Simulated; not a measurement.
Values are calculated unless marked as measured or tabulated.
Es, 99 electrons, occupied as [Rn] 5f11 7s2. Level of theory: scalar-relativistic Kohn-Sham, PBE, spin-polarised, spherical densities, point nucleus; open shells are filled with parallel spins first (spin-orbit coupling, left out, can overturn this in heavy ions); hard spherical wall at 7 bohr (a radial shooting solver on a logarithmic mesh with Libxc functionals).

Radial electron density D(r) = 4 pi r^2 rho(r):

| r (bohr) | D(r) (e/bohr) | spin D(r) |
|---|---|---|
| 0.001692 | 59.97 | -0.00000685 |
| 0.001969 | 69.87 | -0.00000786 |
| 0.002293 | 80.66 | -0.00000891 |
| 0.002669 | 92.12 | -0.00000997 |
| 0.003107 | 103.9 | -0.0000110 |
| 0.003617 | 115.5 | -0.0000119 |
| 0.004211 | 126.3 | -0.0000127 |
| 0.004902 | 135.5 | -0.0000133 |
| 0.005707 | 142.4 | -0.0000138 |
| 0.006644 | 146.3 | -0.0000145 |
| 0.007734 | 146.7 | -0.0000160 |
| 0.008932 | 144.0 | -0.0000189 |
| 0.0104 | 138.7 | -0.0000255 |
| 0.01211 | 132.5 | -0.0000387 |
| 0.01409 | 128.0 | -0.0000638 |
| 0.01641 | 127.9 | -0.000109 |
| 0.0191 | 134.4 | -0.000188 |
| 0.02224 | 148.1 | -0.000316 |
| 0.02588 | 166.8 | -0.000512 |
| 0.03013 | 185.5 | -0.000772 |
| 0.03508 | 197.5 | -0.00101 |
| 0.04084 | 197.6 | -0.000930 |
| 0.04754 | 185.8 | 0.000323 |
| 0.05535 | 168.9 | 0.00470 |
| 0.06392 | 158.4 | 0.0153 |
| 0.07442 | 161.4 | 0.0400 |
| 0.08663 | 177.4 | 0.0888 |
| 0.1009 | 192.5 | 0.174 |
| 0.1174 | 190.3 | 0.307 |
| 0.1367 | 166.8 | 0.484 |
| 0.1591 | 137.4 | 0.676 |
| 0.1852 | 124.0 | 0.823 |
| 0.2157 | 132.2 | 0.843 |
| 0.2511 | 144.1 | 0.682 |
| 0.2923 | 136.9 | 0.371 |
| 0.3402 | 107.5 | 0.0684 |
| 0.3961 | 74.16 | 0.00745 |
| 0.4574 | 55.46 | 0.343 |
| 0.5325 | 50.43 | 1.11 |
| 0.62 | 49.53 | 2.08 |
| 0.7217 | 44.25 | 2.87 |
| 0.8402 | 35.15 | 3.19 |
| 0.9782 | 26.44 | 3.01 |
| 1.139 | 19.99 | 2.46 |
| 1.326 | 15.11 | 1.76 |
| 1.543 | 10.86 | 1.11 |
| 1.797 | 7.142 | 0.624 |
| 2.092 | 4.324 | 0.311 |
| 2.435 | 2.547 | 0.140 |
| 2.812 | 1.629 | 0.0595 |
| 3.274 | 1.120 | 0.0189 |
| 3.811 | 0.7906 | 0.000705 |
| 4.437 | 0.4994 | -0.00529 |
| 5.165 | 0.2434 | -0.00457 |
| 6.013 | 0.06639 | -0.00163 |

D(r) has 4 maxima, at r = 0.00731, 0.0380, 0.108, 0.259 bohr, and minima at 0.0153, 0.0671, 0.187 bohr, inside which lie 1.81, 10.74, 30.21 electrons.

The calculation behind this needed 0.44 s of wall time on one thread (processor not recorded).
